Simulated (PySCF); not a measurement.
tert-butanol (C4H10O), singlet, at a GFN2-xTB geometry. Base run: PySCF with MP2/3-21G.

Input for PySCF:
```python
from pyscf import gto, scf, mp

mol = gto.M(
    atom='''
C    -0.09595435   -1.37900221   -0.63235794
C    -0.00858858    0.00214056    0.02848589
C    -0.50866758    1.07957765   -0.94154145
C     1.42871705    0.29720240    0.45618667
O    -0.78289461    0.02189772    1.21917324
H     0.54676794   -1.42221073   -1.50718596
H     0.21686821   -2.14623198    0.07195239
H    -1.11835375   -1.59064795   -0.94283205
H    -0.48794541    2.05242328   -0.45605771
H     0.12084258    1.11507526   -1.82626732
H    -1.53138047    0.86979942   -1.25225042
H     2.08967227    0.29979049   -0.40550846
H     1.76209921   -0.45800822    1.16245756
H     1.47267483    1.26612584    0.94563571
H    -1.70112776   -0.16080754    0.99203142
''',
    basis='3-21g',
    verbose=4,
)

mf = scf.RHF(mol)
mf.kernel()

pt = mp.MP2(mf)
pt.kernel()
print('E(MP2) = %.10f' % pt.e_tot)
mf.analyze()
```

Each row names what was changed in the base input (with any setting that the change needs).

| change | ΔE vs base (kcal/mol) | SCF-reference <S^2> | SCF cycles | outcome |
|---|---|---|---|---|
| base | 0.000 | 0.000 | 9 | converged |
| charge = 1; multiplicity = 4 | 457.8 | 3.765 | 20 | converged |
| charge = 0; multiplicity = 5 | - | - | 50 | not converged |
| charge = 2; multiplicity = 1 | 608.9 | 0.000 | 14 | converged |
| charge = 1; multiplicity = 2 | 221.5 | 0.759 | 16 | converged |
| reference = unrestricted | 0.000 | 0.000 | 12 | converged |
| charge = -1; multiplicity = 2 | 128.0 | 0.754 | 17 | converged |
| charge = 0; multiplicity = 3 | 189.5 | 2.007 | 16 | converged |

Open shells are given as the SCF converged; they aren't shown to be the lowest states, and a large step between rows can be another state.

All states are at the same geometry, so the differences are vertical. Another spin state of an ion may lie lower. Anions depend strongly on diffuse functions, and one that lies above the neutral species isn't bound at this level. A row whose <S^2> is well above S(S+1) is a mixture of spin states.
